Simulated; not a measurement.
Values are calculated unless marked as measured or tabulated.
As, 33 electrons, occupied as [Ar] 3d10 4s1 4p3 4d1 (not the ground configuration). Level of theory: scalar-relativistic Kohn-Sham, PW91, spin-polarised, spherical densities, point nucleus; open shells are filled with parallel spins first (a radial shooting solver on a logarithmic mesh with Libxc functionals).

Unscreened Slater integrals over Kohn-Sham orbitals (cm^-1). They are taken over the spin-up orbitals.

integral,value
"F0(4d,4d)",28192
"F2(4d,4d)",12618
"F4(4d,4d)",7784.2
"F0(4d,4p)",39399
"F2(4d,4p)",11268
"G1(4d,4p)",10381
"G3(4d,4p)",6101.7
"F0(4d,4s)",40108
"G2(4d,4s)",5213.0
"F0(4d,3d)",41560
"F2(4d,3d)",2555.4
"F4(4d,3d)",845.32
"G0(4d,3d)",801.78
"G2(4d,3d)",766.16
"G4(4d,3d)",544.59
"F0(4p,4p)",87641
"F2(4p,4p)",45876
"F0(4p,4s)",95578
"G1(4p,4s)",62769
"F0(4p,3d)",114190
"F2(4p,3d)",22807
"G1(4p,3d)",8238.7
"G3(4p,3d)",7255.8
"F0(4s,4s)",106480
"F0(4s,3d)",135530
"G2(4s,3d)",12667
"F0(3d,3d)",298220
"F2(3d,3d)",140050
"F4(3d,3d)",87551

Derived for the open shells (J is the average intra-shell exchange parameter used in DFT+U). 4p: J = F2/5 = 9175 cm^-1. 4d: Racah B = F2/49 - 5 F4/441 = 169.3 cm^-1, C = 35 F4/441 = 617.8 cm^-1, C/B = 3.65, F4/F2 = 0.617, J = (F2 + F4)/14 = 1457 cm^-1.

Cost: the run behind this took 0.21 s of wall time on one thread (processor not recorded).
